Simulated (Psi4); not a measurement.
C₄H₃S (SMILES [c-]1cccs1), charge -1, singlet, at a GFN2-xTB geometry (a gas-phase anion, which may not be bound at this level).

Input for Psi4:
```
memory 2 GB

molecule {
-1 1
  S    -0.00082766    0.05267305    1.18469317
  C    -0.01458724    1.38257716   -0.00751956
  C     0.01279089   -1.21209334   -0.00380212
  C    -0.00751256    0.73867156   -1.22850840
  C     0.00746439   -0.68017748   -1.25133482
  H     0.02360557   -2.24376413    0.30791021
  H    -0.01333077    1.31026799   -2.15798828
  H     0.01403491   -1.28314000   -2.15802336
}

set basis sto-3g

energy('b3lyp')
print_variables()
```

Problem. What does this run give for the number of basis functions, nuclear repulsion energy, total energy?

Solution. 
number of basis functions: 32
nuclear repulsion energy: 191.1556 Eh
total energy: -545.928068 Ha

A gas-phase anion may not be bound at this level; its values then depend on the basis.
